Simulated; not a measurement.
Species: Ra IV. Configuration: [Hg] 6p5 (the NIST ground configuration). Method: scalar-relativistic Kohn-Sham, r2SCAN, spin-unpolarised, spherical densities, finite nucleus; meta-GGA in the generalised Kohn-Sham scheme; Fermi nuclear charge, rms radius 5.7211 fm; computed with a radial shooting solver on a logarithmic mesh with Libxc functionals.

Normalised radial functions P(r) = r R(r), r in bohr:

r	5p	6p
0.001383	0.0071	0.0029
0.001859	0.0115	0.0046
0.0025	0.0184	0.0074
0.003361	0.0294	0.0118
0.004519	0.0465	0.0186
0.006075	0.0727	0.0291
0.008168	0.1111	0.0445
0.01098	0.1645	0.0659
0.01465	0.2306	0.0923
0.01969	0.3049	0.1220
0.02648	0.3625	0.1450
0.0356	0.3600	0.1437
0.04786	0.2422	0.0962
0.06434	-0.0179	-0.0084
0.08651	-0.3457	-0.1393
0.1163	-0.5180	-0.2061
0.1564	-0.2808	-0.1068
0.2102	0.3210	0.1360
0.2827	0.7447	0.2928
0.38	0.3982	0.1223
0.5109	-0.5588	-0.2700
0.6869	-1.2659	-0.4404
0.9236	-1.1728	-0.1064
1.242	-0.6198	0.4800
1.669	-0.1920	0.8295
2.245	-0.0330	0.7312
3.018	-0.0028	0.3895
4.057	-0.0001	0.1198
5.455	0.0000	0.0190

5p: eigenvalue -187.42 eV, 3 radial nodes at r = 0.0633, 0.181, 0.434 bohr, <r> = 0.826 bohr, 90 % of the charge inside 1.18 bohr. 6p: eigenvalue -39.434 eV, 4 radial nodes at r = 0.0631, 0.180, 0.419, 0.977 bohr, <r> = 1.99 bohr, 90 % of the charge inside 2.84 bohr.

Cost: the calculation behind this took 0.14 s of wall time on one thread (processor not recorded).
